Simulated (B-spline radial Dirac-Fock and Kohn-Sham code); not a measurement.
Core and valence levels of Pa²⁵⁺

System: Pa²⁵⁺, configuration [Kr] 4d10 4f14 5s2 5p4; nuclear rms radius 5.6995 fm (A = 231).

The run's input, task.json:

```json
{"items": [{
  "Z": 91,
  "q": 25,
  "cfg": [[1, 0, 2], [2, 0, 2], [2, 1, 6], [3, 0, 2], [3, 1, 6], [3, 2, 10], [4, 0, 2], [4, 1, 6], [4, 2, 10], [4, 3, 14], [5, 0, 2], [5, 1, 4]],
  "A": 231,
  "rrms": 5.6995,
  "do": ["binding"]
}]}
```

Command: `python xray_run.py task.json out`

Method: ΔSCF Dirac-Fock with Breit, self-energy and vacuum polarisation, finite nucleus, configuration average. Computed with a B-spline atomic structure program. The model has no electron correlation. Energies are counted from the vacuum level. Subshells whose hole state is unreliable or did not converge are left out.

All terms are in eV, carry their sign (relaxation lowers the binding energy) and add up to the binding energy; ⟨r⟩ is the mean radius of the orbital in the initial state.

```tsv
subshell	−ε (Koopmans)	relaxation	Gaunt	retardation	self-energy	vacuum polarisation	binding energy	⟨r⟩ (bohr)
K	114054.6	-89.86	-511.42	49.31	-326.52	80.28	113256.4	0.014
L1	21916.5	-48.94	-61.93	4.79	-52.97	12.52	21770.0	0.057
L2	21122.4	-54.54	-104.38	10.06	-4.33	1.39	20970.6	0.047
L3	17491.2	-48.85	-66.64	15.73	-4.83	-0.38	17386.2	0.057
M1	6056.1	-23.11	-12.45	0.98	-12.47	2.93	6012.0	0.149
M2	5696.7	-24.58	-20.91	1.70	-1.34	0.36	5652.0	0.140
M3	4852.0	-21.60	-12.97	3.22	-1.28	-0.12	4819.2	0.158
M4	4284.8	-25.00	-9.55	0.96	0.80	-0.13	4251.9	0.137
M5	4113.6	-24.00	-6.78	1.05	0.36	-0.12	4084.1	0.142
N1	2022.4	-6.12	-3.12	0.27	-3.33	0.79	2010.9	0.324
N2	1859.1	-6.24	-5.16	0.43	-0.30	0.09	1847.9	0.323
N4	1373.3	-5.30	-1.84	0.18	0.23	-0.04	1366.5	0.353
N5	1331.3	-4.91	-1.17	0.21	0.13	-0.04	1325.5	0.363
N6	989.4	-5.63	-0.25	-0.03	0.21	-0.03	983.7	0.349
N7	978.6	-5.42	0.06	-0.02	0.16	-0.03	973.3	0.354
O1	870.6	-0.66	-0.94	0.09	-0.96	0.23	868.4	0.644
O2,3	759.8	-0.55	-1.06	0.21	-0.07	0.00	758.3	0.714
```

For the deepest level, K (1s), the Breit terms make up -0.408 % of the binding energy, QED -0.217 % and orbital relaxation -0.079 %.

Spin-orbit splittings: 2p 3584.4 eV, 3p 832.7 eV, 3d 167.8 eV, 4d 41.06 eV, 4f 10.37 eV.

Going to the tabulated ground configuration of the next ion removes an electron from O2,3 (5p), computed at 758.3 eV. NIST lists 760 ± 40 eV as the ionisation energy of this species (theoretical), +1.67 eV from the computed value, within the stated uncertainty.
